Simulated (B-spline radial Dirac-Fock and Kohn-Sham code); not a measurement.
Binding energies of Lr⁹⁰⁺ at several levels of theory

System: Lr⁹⁰⁺, configuration 1s2 2s2 2p6 3s2 3p1.

The density-functional columns are spherical, spin-unpolarised Dirac-Kohn-Sham results without Breit or QED terms: −ε is minus the orbital energy of the initial state and ΔSCF the difference of two total energies. The reference in the last column comes from Dirac-Fock energy differences between relaxed states, corrected for Breit and QED terms. All numbers are from a radial finite-basis atomic code, in eV; a selection of levels is shown. For the 1s level of heavy atoms much of the gap between ΔSCF and the reference is the Breit and QED part, -1082.8 eV here; for other levels the error of the functional can be larger.

```tsv
level	LDA −ε	LDA ΔSCF	Dirac-Fock
K (1s)	162859.1	163877.7	162774.8
L1 (2s)	39153.2	39404.4	39367.5
L2 (2p1/2)	38405.0	38724.2	38495.5
L3 (2p3/2)	31410.9	31652.8	31576.8
M1 (3s)	15804.6	15903.6	15848.1
M2,3 (3p)	14239.6	14336.9	14307.2
```

Values without a named source are computed, but for edge energies of neutral atoms, which are taken from tables.
